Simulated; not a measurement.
One change: `O[SiH](O)/C=C\[SiH2]F` becomes `C=C[SiH](O)O`.

PBE0-D4/def2-TZVP geometries, multiplicity 1. Each molecule was computed in one conformer, which needn't be the lowest.

```json
{"property": "LUMO energy (PBE0/def2-TZVPP) / eV", "`O[SiH](O)/C=C\\[SiH2]F`": "-1.29"}
{"property": "HOMO energy (PBE0/def2-TZVPP) / eV", "`O[SiH](O)/C=C\\[SiH2]F`": "-8.21"}
{"property": "LUMO energy (ωB97M-V/def2-TZVPP) / eV", "`O[SiH](O)/C=C\\[SiH2]F`": "0.75"}
{"property": "HOMO–LUMO gap (PBE/def2-TZVPP) / eV", "`O[SiH](O)/C=C\\[SiH2]F`": "4.80"}
{"property": "HOMO energy (ωB97M-V/def2-TZVPP) / eV", "`O[SiH](O)/C=C\\[SiH2]F`": "-10.41"}
{"property": "size of the dipole moment (ωB97M-V/def2-TZVPP) / D", "`O[SiH](O)/C=C\\[SiH2]F`": "2.20"}
```

Question: What does the change do to each property? (Best estimate.)

Answer: The calculation gave: 
| property | `C=C[SiH](O)O` | shift |
| --- | --- | --- |
| LUMO energy (PBE0/def2-TZVPP) / eV | -0.57 | 0.72 |
| HOMO energy (PBE0/def2-TZVPP) / eV | -8.04 | 0.17 |
| LUMO energy (ωB97M-V/def2-TZVPP) / eV | 1.46 | 0.71 |
| HOMO–LUMO gap (PBE/def2-TZVPP) / eV | 5.32 | 0.52 |
| HOMO energy (ωB97M-V/def2-TZVPP) / eV | -10.31 | 0.10 |
| size of the dipole moment (ωB97M-V/def2-TZVPP) / D | 0.98 | -1.22 |

With PBE0 the HOMO rises by 0.17 eV and the LUMO rises by 0.72 eV, so the gap widens by about 0.55 eV. PBE moves the HOMO by 0.14 eV and ωB97M-V by 0.10 eV. Dipoles are sizes alone; their direction can turn.

Positive LUMOs are unbound, so they and the gaps depend on the basis.

Wall times of runs on species here (11 to 14 atoms): PBE0-D4/def2-TZVPP single point (2 runs), 1.8 to 2.5 s each on 2 to 4 threads, plus one NVIDIA H100 GPU for one of the runs; PBE0-D4/def2-TZVP vibrational analysis, 2.1 min on 4 threads. They ran on AMD EPYC 7R13 or Arm Neoverse V2. The hosts and some GPUs were shared, so the times are rough. The program was a development build.
